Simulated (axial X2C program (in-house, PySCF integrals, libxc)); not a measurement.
## Working with the constants of RaPd⁺

A bond curve at the PBE0 level, with spin–orbit coupling, was computed with an in-house all-electron X2C program for linear molecules (integrals from PySCF) (basis Ra dyall-v2z [13s15p10d5f], Pd dyall-v2z [10s10p7d2f] (cores contracted in-house)) for the state Ω = 1/2 (⟨Sz⟩ = 0.50, ⟨Lz⟩ = 0.00 at PBE0). Its fit gives Re = 2.7456 Å, ωe = 139.4 cm⁻¹, ωexe = 0.306 cm⁻¹ and αe = 1.011e-04 cm⁻¹; the masses are 226.0254 and 105.9035 u. Two-component means X2C with spin–orbit coupling and atomic mean-field Coulomb and Gaunt terms.

Task: Find the reduced mass, Be and the force constant.

Result: From the PBE0 values: μ = 72.1145 u. Be = 16.8576/(μ Re²) = 0.03101 cm⁻¹. k = 5.8918×10⁻⁷ μ ωe² = 0.826 mdyn/Å.

Task: Where do the fundamental and the first overtone lie?

Result: ν(1←0) = ωe − 2ωexe = 138.8 cm⁻¹; ν(2←0) = 2ωe − 6ωexe = 277.0 cm⁻¹.

Task: Estimate De from a Morse curve and compare with the computed well depth of 1.669 eV to Ra+ + Pd.

Result: De(Morse) = ωe²/(4ωexe) = 1.968 eV against 1.669 eV computed, a ratio of 1.18. The extrapolation overshoots: the well softens faster than a Morse curve, or the lowest atomic limit lies below the one to which the curve heads.

Task: A Morse curve ties αe to the other constants (Pekeris). How well does that hold?

Result: αe(Morse) = 6Be²/ωe × (√(ωexe/Be) − 1) = 8.863e-05 cm⁻¹; the PBE0 curve gives 1.011e-04 cm⁻¹, a ratio of 0.88.

Task: Estimate the centrifugal constant by the Kratzer relation.

Result: D = 4Be³/ωe² = 6.14e-09 cm⁻¹.

The state is a single determinant with fixed occupations, the lowest that a limited PBE0 search found. Dissociation energies refer to the lowest single-determinant-based atoms at the same level and basis. Density functionals use the spin component along the axis (collinear). Under one Hamiltonian the search converged a single determinant, so lower ones may well exist.

The run behind this (2 atoms in its input) took 27 s of wall time on one thread of Arm Neoverse N1. The host was shared, so the time is rough.
